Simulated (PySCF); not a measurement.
C4H13AlN (SMILES CC[N](C)(C)->[AlH2]), doublet, geometry from GFN2-xTB (such geometries of metal compounds can be far from the true shape) (the spin is typed, not shown lowest).

PySCF was given this input:
```python
from pyscf import gto, scf, cc

mol = gto.Mole()
mol.atom = '''
    Al   -1.599791   -0.887867   -0.403623
    H    -1.145033   -2.395441   -0.098972
    H    -1.351714   -0.613147   -1.963992
    C    -0.348906    2.115420    0.520107
    C     0.557421    1.222029   -0.312168
    N     0.414483   -0.197467    0.007608
    C     1.307251   -0.969400   -0.843134
    C     0.711127   -0.483635    1.400746
    H    -1.350350    1.669130    0.541569
    H     0.013230    2.229289    1.538701
    H    -0.410016    3.101284    0.067290
    H     0.278561    1.326262   -1.364697
    H     1.606949    1.533920   -0.198858
    H     1.067903   -0.769902   -1.885783
    H     1.141490   -2.028757   -0.657230
    H     2.358588   -0.724200   -0.656733
    H     1.726354   -0.174940    1.673776
    H    -0.007122    0.020665    2.044832
    H     0.605699   -1.556104    1.560635
'''
mol.basis = 'sto-3g'
mol.charge = 0
mol.spin = 1
mol.verbose = 4
mol.build()

mf = scf.UHF(mol)
mf.kernel()

mycc = cc.CCSD(mf)
mycc.kernel()
et = mycc.ccsd_t()
print('E(CCSD(T)) = %.10f' % (mycc.e_tot + et))
```

Task: What does this run give for the SCF-reference HOMO energy, total energy, SCF-reference Mulliken (on the basis functions themselves) charges in atom order, coupled-cluster correlation energy (without the perturbative part), SCF-reference <S^2>?

Result: 
```json
{
  "SCF-reference HOMO energy": "-3.33 eV",
  "total_energy": "-450.2642 Eh",
  "SCF-reference Mulliken (on the basis functions themselves) charges in atom order": "Al1 0.59, H2 -0.36, H3 -0.36, C4 -0.18, C5 -0.01, N6 -0.29, C7 -0.09, C8 -0.09, H9 0.06, H10 0.06, H11 0.07, H12 0.08, H13 0.06, H14 0.09, H15 0.09, H16 0.06, H17 0.06, H18 0.07, H19 0.09",
  "coupled-cluster correlation energy (without the perturbative part)": "-0.3886 Eh",
  "SCF-reference <S^2>": "0.752"
}
```

These values belong to the state on which the SCF converged, which isn't shown to be the lowest.

Task: Roughly what does it cost on one core?

Result: roughly 13 core-seconds.
